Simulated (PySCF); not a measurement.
## Cost against result

Saddle point of CH₇FOSi, closed shell (SiH₃F ([F][SiH3]) + CH₄O ([CH3][OH]) → CH₆OSi ([CH3][O][SiH3]) + HF; bonds formed: Si1–O7, F2–H6; bonds broken: Si1–F2, H6–O7), PBE0-D4/def2-TZVP structure:

```
11
angstrom
Si -0.3609 1.0811 -0.6683
F -1.3823 -0.3684 -1.5578
H 0.5430 1.0240 -1.8397
H -1.5970 1.8855 -0.7362
H 0.4787 1.8274 0.3383
H -0.9467 -0.8436 -0.4741
O -0.4292 -0.3821 0.3833
C 0.7107 -0.9529 1.0137
H 0.3694 -1.6970 1.7326
H 1.3690 -1.4176 0.2764
H 1.2452 -0.1563 1.5316
```

Barriers are electronic and count from the start structure reached by relaxing down the imaginary mode.

Program: PySCF 2.14 with density fitting (its default auxiliary sets; JK sets also for MP2 and CCSD(T)). Basis: as named in each row. Cores are frozen in the correlated methods. B3LYP uses VWN-RPA correlation. Extrapolation: Hartree–Fock as exp(−7.88 √X), correlation as X^−2.97.

Times are rough, for one single point on 4 threads of a shared host (Arm Neoverse V1).

The estimate by CCSD(T) at an estimated basis limit (MP2 extrapolated from triple and quadruple zeta, plus CCSD(T) − MP2 in triple zeta) is 115.1 kJ/mol.

```json
{"method": "HF", "basis": "STO-3G", "time (s)": "under 1", "barrier (kJ/mol)": "164.9", "method less estimate": "49.8"}
{"method": "B3LYP-D4", "basis": "6-31G", "time (s)": "3", "barrier (kJ/mol)": "71.6", "method less estimate": "-43.5"}
{"method": "PBE0-D4", "basis": "def2-SVP", "time (s)": "5", "barrier (kJ/mol)": "93.9", "method less estimate": "-21.2"}
{"method": "PBE-D4", "basis": "def2-SVP", "time (s)": "6", "barrier (kJ/mol)": "82.0", "method less estimate": "-33.0"}
{"method": "MP2", "basis": "def2-QZVPP", "time (s)": "7", "barrier (kJ/mol)": "110.3", "method less estimate": "-4.7"}
{"method": "SPW92", "basis": "def2-TZVPP", "time (s)": "12", "barrier (kJ/mol)": "55.9", "method less estimate": "-59.1"}
{"method": "BHLYP-D4", "basis": "def2-TZVPP", "time (s)": "15", "barrier (kJ/mol)": "128.0", "method less estimate": "13.0"}
{"method": "PBE-D4", "basis": "def2-TZVPP", "time (s)": "16", "barrier (kJ/mol)": "92.6", "method less estimate": "-22.5"}
{"method": "PBE0-D4", "basis": "def2-TZVPP", "time (s)": "16", "barrier (kJ/mol)": "104.4", "method less estimate": "-10.6"}
{"method": "B3LYP-D4", "basis": "def2-TZVPP", "time (s)": "16", "barrier (kJ/mol)": "114.7", "method less estimate": "-0.4"}
{"method": "CCSD(T)", "basis": "def2-SVP", "time (s)": "37", "barrier (kJ/mol)": "118.4", "method less estimate": "3.3"}
{"method": "r2SCAN-D4", "basis": "def2-TZVPP", "time (s)": "41", "barrier (kJ/mol)": "103.0", "method less estimate": "-12.0"}
{"method": "wB97M-V", "basis": "def2-TZVPP", "time (s)": "230", "barrier (kJ/mol)": "110.0", "method less estimate": "-5.0"}
{"method": "CCSD(T)", "basis": "def2-TZVPP", "time (s)": "950", "barrier (kJ/mol)": "117.4", "method less estimate": "2.4"}
```

All methods are single points on the PBE0-D4 structures.

The T1 diagnostic stays at or below 0.012.

The step is the kind of ligand exchange by which a precursor binds to a hydroxyl group, or is hydrolysed, in atomic layer deposition of oxides.

Labels in which every atom is bracketed show which atoms are joined, not bond orders.
